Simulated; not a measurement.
Reaction (ligand exchange at a Ge–S bond): `[NH2][GeH2][S]CF` + `N[SiH](O)Cl` → `[NH2][GeH2][O][SiH](N)Cl` + `FCS`

Calculated with an electronic-structure code (gas phase, PBE0-D4/def2-TZVP geometries, no zero-point term in ΔE). CCSD(T)/CBS adds triple-zeta CCSD(T) − MP2 to the extrapolated MP2 energy (def2 sets, frozen cores). Functionals use def2-TZVPP. B3LYP here is the variant with VWN-RPA as its local correlation; programs differ in this. For Ge outer-core shells are correlated without core-valence functions, which leaves a few kJ/mol of doubt a bond. Scalar relativity is left out up to krypton. One conformer a species, not always the lowest.

```
             level  ΔE (kJ/mol)
           PBE0-D4          2.3
          B3LYP-D4         -6.2
            B2PLYP         -4.9
    MP2/def2-TZVPP         -5.7
SCS-MP2/def2-TZVPP        -10.8
CCSD(T)/def2-TZVPP         -8.9
SCS-MP2/def2-QZVPP         -8.6
    CCSD/CBS(def2)         -5.8
```

(1) What does CCSD(T)/CBS give? (Estimate.)

Largest T1 diagnostic among the species: 0.012.

Answers

(1) Computed: -4.4 kJ/mol. The listed levels differ from it by 6.7, -1.8, -0.5, -1.3, -6.4, -4.5, -4.2, -1.4 kJ/mol.

In def2-TZVPP, CCSD(T) changes the Hartree–Fock value by +7.4 kJ/mol (the triples alone add +1.5 kJ/mol) and MP2 changes it by +10.7 kJ/mol. From PBE to PBE0 (25 % exact exchange), in def2-TZVPP and without D4, ΔE moves by −3.3 kJ/mol.

CCSD(T)/CBS has its own doubt, a few kJ/mol and more with outer-core shells, so smaller differences from it don't rank the levels.

Wall times of runs on species here (6 to 13 atoms): PBE0-D4/def2-TZVPP single point (4 runs), 1.4 to 7.5 s each on 2 threads, plus one NVIDIA H100 GPU for one of the runs; PBE0-D4/def2-TZVP vibrational analysis (2 runs), 38 s to 2.2 min each on 2 threads. They ran on AMD EPYC 7R13 or Arm Neoverse V1 (where recorded). Some hosts and some GPUs were shared, so the times are rough. The program was a development build.
